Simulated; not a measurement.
Computed with an electronic-structure code on PBE0-D4/def2-TZVP structures; ΔE is electronic, products minus reactants. CBS: MP2 limit from def2 TZ/QZ plus the TZ coupled-cluster correction, frozen cores. Functionals use def2-TZVPP. B3LYP here is the variant with VWN-RPA as its local correlation; programs differ in this. For Ge outer-core shells are correlated without core-valence functions, which leaves a few kJ/mol of doubt a bond. Scalar relativity is left out up to krypton. Each species was taken in one conformer, which may not be the lowest.

Reaction (redistribution): `C[CH2][Ge][O]C` + `C[O][GeH]([OH])[O]C` → `C[CH2][GeH]` + `C[O][Ge]([OH])([O]C)[O]C`

Problem. Is it downhill or uphill in electronic energy at CCSD(T)/CBS, and by how much? (Best estimate.)

Solution. Computed: Uphill: ΔE = +63.3 kJ/mol.

Problem. What do these levels give: PBE0-D4, B3LYP, HF/def2-TZVPP, MP2/def2-TZVPP, CCSD/def2-TZVPP, MP2/def2-QZVPP? (An estimate is asked.)

Solution. The calculation gave: PBE0-D4 64.8, B3LYP 71.3, HF/def2-TZVPP 45.4, MP2/def2-TZVPP 63.7, CCSD/def2-TZVPP 54.2, MP2/def2-QZVPP 67.0 kJ/mol.

Largest T1 diagnostic among the species: 0.014.

The D4 term adds −3.2 kJ/mol with B3LYP and −2.1 kJ/mol with PBE0; it sums over pairs of atoms, weighted by their polarisabilities, and B3LYP, whose exchange is more repulsive, gets the larger term. From PBE to PBE0 (25 % exact exchange), in def2-TZVPP and without D4, ΔE moves by −9.9 kJ/mol.

Wall-clock times of runs on species here (9 to 18 atoms): PBE0-D4/def2-TZVPP single point (4 runs), 0.75 to 7.5 s each on 2 to 5 threads, plus one NVIDIA H100 GPU for 3 of the runs; PBE0-D4/def2-TZVP vibrational analysis (2 runs), 28 s to 2.7 min each on 2 to 4 threads, plus one NVIDIA H100 GPU for one of the runs. They ran on AMD EPYC 7R13 or AMD EPYC 9R45. The hosts and some GPUs were shared, so the times are rough. The program was a development build.
